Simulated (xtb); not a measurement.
Here is a job for xtb: neutral dimethyl telluride at a fixed geometry, set to the triplet, which is an excited state (the ground state is a closed-shell singlet).
```
$ xtb mol.xyz --gfn 1 --chrg 0 --uhf 2 --json

# file mol.xyz
9

C      1.58710000    -0.09640000     0.02730000
Te     0.06580000     0.68660000    -1.30570000
C     -1.58550000     0.10180000    -0.03050000
H      2.04770000    -0.97560000    -0.40480000
H      2.34410000     0.65480000     0.20250000
H      1.12590000    -0.36030000     0.96760000
H     -1.21530000    -0.55540000     0.74240000
H     -2.32110000    -0.42430000    -0.62090000
H     -2.04860000     0.96880000     0.42210000
```

### Question
What does this run give for the dipole moment, total energy, partial charges in atom order?

### Answer

| Item | Result |
|---|---|
| dipole moment | 1.15 D |
| total energy | -11.080624 Ha |
| partial charges in atom order | C1 -0.14, Te2 0.13, C3 -0.14, H4 0.03, H5 0.02, H6 0.03, H7 0.03, H8 0.02, H9 0.03 |
